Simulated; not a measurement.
The gradient vanishes at this geometry of K(OH) (point group C∞v).

```xyz
3

K     -1.2320    -0.8370    -1.0058
O      0.2878     0.1954     0.2350
H      0.9442     0.6416     0.7708
```
Charge 0, spin multiplicity 1.

Is this stationary point a minimum or a saddle point for r2SCAN/def2-TZVP, unrestricted? Give the evidence from the Hessian.

Minimum. Modes (cm⁻¹): 380, 380, 457, 3882. No other multiplicity that converged ends lower. At this point <S²> = 0.00.
